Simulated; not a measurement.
Cost and result for the atomization energy of CH8OSiSn (`[SiH3]O[CH2][SnH3]`) (12 atoms, 11 bonds).

Cartesian coordinates in Å:
```
Si -0.9596 1.8520 0.2041
O -0.5113 0.4575 0.9524
C 0.7149 -0.1916 0.6786
Sn 0.4262 -1.8822 -0.6545
H -2.2507 2.2514 0.8075
H 0.0719 2.9063 0.4123
H -1.1160 1.6480 -1.2630
H 1.4570 0.4924 0.2484
H 1.1262 -0.5612 1.6209
H 1.9365 -2.5946 -1.0258
H -0.5745 -3.0320 0.1119
H -0.3206 -1.3460 -2.0929
```

The species carries charge 0 and has multiplicity 1. Correlated methods include outer-core shells of Sn, which these sets cover unevenly. Sn: def2 effective core potential. The structure was optimised at the PBE0-D4/def2-TZVP level. It is one conformer, not always the lowest. Program: an electronic-structure code. All runs use 4 threads of an Intel Xeon Platinum 8488C on a shared host. Times are those of one run each, without the atoms' runs, and a repeat can differ threefold. Electronic energies, without spin–orbit coupling; frozen cores. CCSD(T)/CBS adds CCSD(T) − MP2 in def2-TZVPP to the MP2 limit, and its time is that of the two runs behind it. T1 = 0.013. With those shells the extrapolation isn't a true limit. B3LYP takes the VWN-RPA correlation (the form of Gaussian; ORCA's B3LYP/G). HSE06 is the plane-wave form, built on full-range PBE exchange.

CCSD(T)/CBS is a level of theory with its own doubt, some kJ/mol a heavy atom from the limit and from the frozen cores, so smaller differences don't rank the functionals.

```json
{"level": "PBE-D4/def2-TZVPP (with forces)", "functions": "266", "wall time": "2 s"}
{"level": "PBE0-D4/def2-TZVPP", "functions": "266", "wall time": "2.4 s"}
{"level": "HSE06-D4/def2-TZVPP", "functions": "266", "wall time": "2.7 s"}
{"level": "CAM-B3LYP-D4/def2-TZVPP", "functions": "266", "wall time": "2.9 s"}
{"level": "r2SCAN-D4/def2-TZVPP (with forces)", "functions": "266", "wall time": "3.2 s"}
{"level": "B3LYP-D4/def2-TZVPP (with forces)", "functions": "266", "wall time": "3.8 s"}
{"level": "CCSD(T)/def2-SVP", "functions": "112", "wall time": "4.7 s"}
{"level": "B97M-V/def2-TZVPP", "functions": "266", "wall time": "5.5 s"}
{"level": "ωB97X-V/def2-TZVPP", "functions": "266", "wall time": "6 s"}
{"level": "ωB97M-V/def2-TZVPP (with forces)", "functions": "266", "wall time": "8 s"}
{"level": "MP2/def2-QZVPP", "functions": "506", "wall time": "18 s"}
{"level": "CCSD(T)/def2-TZVPP", "functions": "266", "wall time": "2.3 min"}
{"level": "CCSD(T)/CBS(def2)", "functions": "–", "wall time": "2.6 min"}
```

Problem. What atomization energy does each give, and how far from CCSD(T)/CBS? (Best estimate.)

Solution. Computed: 
```csv
level,atomization (kcal/mol),difference from CCSD(T)/CBS,per bond
PBE-D4/def2-TZVPP (with forces),880.4,-7.1,-0.6
PBE0-D4/def2-TZVPP,871.2,-16.3,-1.5
HSE06-D4/def2-TZVPP,871.4,-16.1,-1.5
CAM-B3LYP-D4/def2-TZVPP,887.0,-0.5,0.0
r2SCAN-D4/def2-TZVPP (with forces),880.0,-7.5,-0.7
B3LYP-D4/def2-TZVPP (with forces),880.5,-7.0,-0.6
CCSD(T)/def2-SVP,825.5,-62.0,-5.6
B97M-V/def2-TZVPP,889.7,2.2,0.2
ωB97X-V/def2-TZVPP,889.1,1.6,0.1
ωB97M-V/def2-TZVPP (with forces),883.1,-4.4,-0.4
MP2/def2-QZVPP,874.7,-12.8,-1.2
CCSD(T)/def2-TZVPP,865.2,-22.3,-2.0
CCSD(T)/CBS(def2),887.5,0.0,0.0
```

At CCSD(T), def2-SVP lies −61.9 kcal/mol from the extrapolated value and def2-TZVPP −22.3 kcal/mol: correlation converges slowly with the basis, and small sets miss more of it in the bonded molecule than in its fragments. From BLYP to BHLYP (50 % exact exchange), in def2-TZVPP and without D4, the atomization energy moves by −6.4 kcal/mol: exact exchange takes away binding that semilocal exchange gives to molecules. The D4 term adds +9.7 kcal/mol with B3LYP and +5.1 kcal/mol with PBE0; it sums over pairs of atoms, weighted by their polarisabilities, and B3LYP, whose exchange is more repulsive, gets the larger term.

Spin–orbit coupling would lower the free Sn atoms strongly, and the atomization energy with them, by more than many differences here. For some Ge, Se and Sn compounds the MP2-based and the directly extrapolated limit differ by 10 to 25 kJ/mol.
